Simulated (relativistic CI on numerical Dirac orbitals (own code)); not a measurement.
Radial Dirac CI calculation of Zr+.

Command:

```sh
python run_levels.py task.json out
```

Input:

```
atom Zr  Z=40  charge=1  electrons=39
nucleus A=90  rms_radius_fm=4.2694
hamiltonian dirac-coulomb  breit=on  qed=on  c_scale=2
orbitals kli  potential=per-configuration
slater_scale 1
correlation none
mixing on
grid step=0.006 r_max=100.6
scf mixing=0.4 start=green max_iterations=150 tolerance=2e-08 node_fill=0.01
configurations
  [Kr] 4d2 5s
  [Kr] 4d3
  [Kr] 4d 5s2
  [Kr] 4d2 5p
  [Kr] 4d 5s 5p
end
```

Output:

```
SCF 1: [Kr] 4d2 5s
 iter      energy (Ha)   residual   last orbital (Ha)
    1     -3546.888731   1.42e+00     -0.54262
    2     -3552.233741   4.14e-01     -0.45172
    3     -3552.783959   9.65e-02     -0.43532
    4     -3552.788059   8.97e-02     -0.44182
    5     -3552.808022   3.56e-02     -0.49931
    6     -3552.808639   3.34e-02     -0.48933
    7     -3552.808722   6.25e-03     -0.42580
    8     -3552.808599   3.00e-02     -0.38744
    9     -3552.808591   9.36e-03     -0.42078
   10     -3552.808597   4.66e-04     -0.43553
   11     -3552.808599   1.03e-03     -0.43802
   12     -3552.808603   7.90e-06     -0.43628
   13     -3552.808603   1.10e-06     -0.43629
   14     -3552.808603   3.35e-07     -0.43629
   15     -3552.808603   3.48e-08     -0.43629
   16     -3552.808603   1.55e-08     -0.43629
SCF 2: [Kr] 4d3
 iter      energy (Ha)   residual   last orbital (Ha)
    1     -3546.323424   1.48e+00     -0.78115
    2     -3552.252571   4.06e-01     -0.44773
    3     -3552.771203   1.03e-01     -0.41658
    4     -3552.795538   2.05e-02     -0.45808
    5     -3552.797306   1.13e-02     -0.44840
    6     -3552.797278   3.27e-04     -0.44442
    7     -3552.797313   2.02e-04     -0.44464
    8     -3552.797303   2.03e-05     -0.44459
    9     -3552.797305   1.02e-06     -0.44458
   10     -3552.797305   8.44e-07     -0.44458
   11     -3552.797305   3.25e-08     -0.44458
   12     -3552.797305   5.60e-09     -0.44458
SCF 3: [Kr] 4d 5s2
 iter      energy (Ha)   residual   last orbital (Ha)
    1     -3547.300832   1.33e+00     -0.54262
    2     -3552.155710   4.20e-01     -0.46973
    3     -3552.737264   9.03e-02     -0.45668
    4     -3552.755110   1.68e-02     -0.46780
    5     -3552.755904   6.63e-03     -0.46374
    6     -3552.755712   1.47e-03     -0.46325
    7     -3552.755772   1.21e-04     -0.46306
    8     -3552.755779   6.48e-06     -0.46303
    9     -3552.755780   3.12e-06     -0.46303
   10     -3552.755780   4.97e-07     -0.46303
   11     -3552.755780   1.21e-08     -0.46303
SCF 4: [Kr] 4d2 5p
 iter      energy (Ha)   residual   last orbital (Ha)
    1     -3546.820819   1.41e+00     -0.38335
    2     -3552.112017   4.13e-01     -0.32611
    3     -3552.666414   9.96e-02     -0.31510
    4     -3552.690177   1.96e-02     -0.31884
    5     -3552.690935   8.24e-03     -0.31516
    6     -3552.690868   1.13e-03     -0.31415
    7     -3552.690925   1.64e-04     -0.31391
    8     -3552.690925   7.00e-05     -0.31385
    9     -3552.690928   3.13e-06     -0.31383
   10     -3552.690927   8.96e-07     -0.31383
   11     -3552.690927   4.57e-08     -0.31383
   12     -3552.690927   9.47e-10     -0.31383
SCF 5: [Kr] 4d 5s 5p
 iter      energy (Ha)   residual   last orbital (Ha)
    1     -3547.240042   1.32e+00     -0.38335
    2     -3552.048501   4.18e-01     -0.34608
    3     -3552.631842   9.06e-02     -0.34426
    4     -3552.649535   1.70e-02     -0.35489
    5     -3552.650235   1.38e-02     -0.35194
    6     -3552.650130   7.92e-04     -0.35290
    7     -3552.650189   1.07e-04     -0.35291
    8     -3552.650182   1.45e-05     -0.35289
    9     -3552.650181   3.48e-06     -0.35290
   10     -3552.650181   1.03e-06     -0.35290
   11     -3552.650181   1.36e-08     -0.35290
orbital energies (Ha): 3d3/2 -6.9470  3d5/2 -6.9240  4s -2.2481  4p1/2 -1.5091  4p3/2 -1.4938  4d3/2 -0.4523  4d5/2 -0.4510  5s -0.4363
configuration averages (Ha): Dirac-Coulomb, Breit, QED
  4d2 5s                       -3552.808603    0.503875    1.085015
  4d3                          -3552.797305    0.503763    1.084812
  4d 5s2                       -3552.755780    0.504003    1.085254
  4d2 5p                       -3552.690927    0.503868    1.084861
  4d 5s 5p                     -3552.650181    0.504002    1.085099
levels: no., configuration, term, J, E (cm-1), weight
   1 4d2 5s                 4F   3/2              0.0  1.00
   2 4d2 5s                 4F   5/2             70.0  1.00
   3 4d2 5s                 4F   7/2            167.9  1.00
   4 4d2 5s                 4F   9/2            293.3  1.00
   5 4d3                    4F   3/2            301.5  1.00
   6 4d3                    4F   5/2            361.9  1.00
   7 4d3                    4F   7/2            445.3  1.00
   8 4d3                    4F   9/2            551.0  1.00
   9 4d2 5s                 2D   3/2           5001.6  0.50
  10 4d2 5s                 2D   5/2           5086.6  0.53
  11 4d3                    2P   1/2           5507.0  0.67
  12 4d3                    2P   3/2           5594.5  0.65
  13 4d3                    2G   7/2           7538.1  0.81
  14 4d3                    2G   9/2           7618.2  0.81
lowest total energy -3551.261562 Ha
end: converged
```

Against the reference input this run has: grid step 0.006, node fill of the KLI weights 0.01, speed of light × 2. The reference run ends at -3593.482679 Ha with Breit and QED terms. With a changed speed of light or nuclear radius the levels are not those of the real ion, and the QED model is not rescaled.

With so few configurations and no correlation, terms lie too far apart (by 10 to 50 % or more near neutrality), their order can be wrong, and levels of other configurations are missing. Terms and fine structure of an open d or f shell near neutrality can be off by tens of per cent either way.
